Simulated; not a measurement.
Question: Predict a relaxed structure of [W(SCN)(CO)5]- (WC6SNO5⁻), charge -1, singlet, at PBE-D4/def2-SVP.

Answer: 
```xyz
14

W    -0.127    0.426    0.011
S     0.723   -1.258   -1.859
C     0.982   -2.693   -1.016
N     1.179   -3.725   -0.466
C    -0.763    1.700    1.400
O    -1.138    2.448    2.228
C     1.417   -0.229    1.220
O     2.296   -0.587    1.894
C    -1.621    1.015   -1.271
O    -2.469    1.355   -1.997
C    -1.347   -1.076    0.740
O    -2.047   -1.914    1.143
C     1.109    1.859   -0.788
O     1.807    2.680   -1.239
```
The metal has 6 neighbours: S 2.66 Å, C 1.99 Å, C 2.07 Å, C 2.05 Å, C 2.07 Å, C 2.05 Å. This is one stationary point.

In the def2 sets W takes a core potential; there is no spin–orbit coupling. The relaxation made no stability test and no search for a lower SCF solution.

The PBE-D4/def2-SVP relaxation behind this (14 atoms in its input) took 21 s (wall time) on 4 threads of Arm Neoverse V1. The host was shared, so the time is rough. The program was a development build.
